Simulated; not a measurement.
One change: `O=CNCF` becomes `C[SiH2]NCF`.

PBE0-D4/def2-TZVP geometries, multiplicity 1. Each molecule was computed in one conformer, which needn't be the lowest.

| property | `O=CNCF` |
| --- | --- |
| LUMO energy (ωB97M-V/def2-TZVPP) / eV | 2.17 |
| LUMO energy (PBE0/def2-TZVPP) / eV | 0.00 |
| HOMO energy (ωB97M-V/def2-TZVPP) / eV | -10.40 |
| size of the dipole moment (ωB97M-V/def2-TZVPP) / D | 3.80 |
| LUMO energy (B3LYP/def2-TZVPP) / eV | -0.30 |
| HOMO–LUMO gap (PBE/def2-TZVPP) / eV | 5.16 |

(1) Give the same properties after the change, and the shifts. (Estimate.)

Results:

(1) The program gave:
| property | `C[SiH2]NCF` | shift |
| --- | --- | --- |
| LUMO energy (ωB97M-V/def2-TZVPP) / eV | 2.18 | 0.01 |
| LUMO energy (PBE0/def2-TZVPP) / eV | 0.72 | 0.72 |
| HOMO energy (ωB97M-V/def2-TZVPP) / eV | -9.95 | 0.45 |
| size of the dipole moment (ωB97M-V/def2-TZVPP) / D | 1.74 | -2.06 |
| LUMO energy (B3LYP/def2-TZVPP) / eV | 0.45 | 0.75 |
| HOMO–LUMO gap (PBE/def2-TZVPP) / eV | 6.13 | 0.97 |

With PBE0 the HOMO rises by 0.35 eV and the LUMO rises by 0.72 eV, so the gap widens by about 0.37 eV. PBE moves the HOMO by 0.08 eV and ωB97M-V by 0.45 eV. Dipoles are sizes alone; their direction can turn.

B3LYP here is the variant with VWN-RPA as its local correlation; programs differ in this.

Positive LUMOs are unbound, so they and the gaps depend on the basis.

Wall times of runs on species here (9 to 13 atoms): PBE0-D4/def2-TZVPP single point (2 runs), 2.7 to 3.6 s each on 2 to 4 threads; B97M-V/def2-TZVPP single point, 8 s on 2 threads; PBE0-D4/def2-TZVP relaxation (2 runs), 48 to 81 s each on 2 to 4 threads; PBE0-D4/def2-TZVP vibrational analysis, 2 min on 2 threads. They ran on AMD EPYC 7B13 or Arm Neoverse V1. The hosts were shared, and the program was a development build.
